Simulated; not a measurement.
Reactions of C2H7InS, SMILES `C[CH2][InH][SH]`.

Calculated with an electronic-structure code (gas phase, PBE0-D4/def2-TZVP geometries, no zero-point term in ΔE). CCSD(T)/CBS is the MP2 limit (def2-TZVPP, def2-QZVPP) plus CCSD(T) − MP2 in def2-TZVPP, frozen cores. This one scheme is used for every species. Double bonds are as drawn, so ΔE can hold a change between cis and trans. DFT in def2-TZVPP. def2 core potentials past Kr. For Ge, In, Te outer-core shells are correlated without core-valence functions, which leaves a few kJ/mol of doubt a bond. Scalar relativity is left out up to krypton. Each species was taken in one conformer, which may not be the lowest. Close contacts that the SMILES don't draw, and that count in the energies: In···F 2.64 Å in `FC[CH2][InH][SH]`.

```
                                                                             reaction  PBE0-D4 (kJ/mol)  r2SCAN-D4 (kJ/mol)  MP2/CBS(def2) (kJ/mol)  CCSD(T)/CBS(def2) (kJ/mol)
                            `C[CH2][InH][SH]` + `FCCCl` → `FC[CH2][InH][SH]` + `CCCl`               -21                 -24                     -24                         -24
                      `C[CH2][InH][SH]` + dimethylamine → `C[N](C)[InH][SH]` + ethane               -31                 -36                     -40                         -39
                  `C[CH2][InH][SH]` + `C[Te]B(O)O` → `[CH3][InH][SH]` + `CC[Te]B(O)O`               -10                 -10                     -10                          -9
                              `C[CH2][InH][SH]` + `C1CO1` → `C[CH2][InH2]` + `SC1CO1`               151                 153                     164                         159
                                     `C[CH2][InH][SH]` + H–F → `C[CH2][InH][F]` + H₂S                28                  17                      32                          25
`C[CH2][InH][SH]` + `[CH3][In]([SH])[Cl]` → `C[CH2][InH][Cl]` + `[CH3][In]([SH])[SH]`                 0                   0                      -1                          -1
                                      `C[CH2][InH][SH]` + H₂ → `[CH3][InH][SH]` + CH₄               -81                 -82                     -74                         -78
            `C[CH2][InH][SH]` + `[NH2][Ge][OH]` → `[OH][InH][SH]` + `C[CH2][Ge][NH2]`                47                  46                      45                          42
                         `C[CH2][InH][SH]` + `C/C=C\C` → `C/C=C(\C)CC` + `[SH][InH2]`                 2                   3                      13                          10
                                        `C[CH2][InH][SH]` + H₂ → `C[CH2][InH2]` + H₂S                91                  96                     109                          96
```

Largest T1 diagnostic: 0.016, for `[OH][InH][SH]`.

Wall-clock times of runs on species here (2 to 18 atoms): PBE0-D4/def2-TZVPP single point (27 runs), 0.05 to 6.5 s each on 2 to 4 threads, plus one NVIDIA H100 GPU for 3 of the runs; CCSD(T)/def2-QZVPP single point (8 runs), 0.15 s to 4.8 min each on 2 threads, plus one NVIDIA H100 GPU for 3 of the runs; PBE0-D4/def2-TZVP relaxation (27 runs), 0.15 s to 1.9 min each on 2 to 4 threads, plus one NVIDIA H100 GPU for 3 of the runs; PBE0-D4/def2-TZVP vibrational analysis (22 runs), 0.15 s to 3.7 min each on 2 to 4 threads. They ran on various AMD EPYC, Arm Neoverse and Intel Xeon processors (where recorded). Some hosts and some GPUs were shared, so the times are rough. The program was a development build.
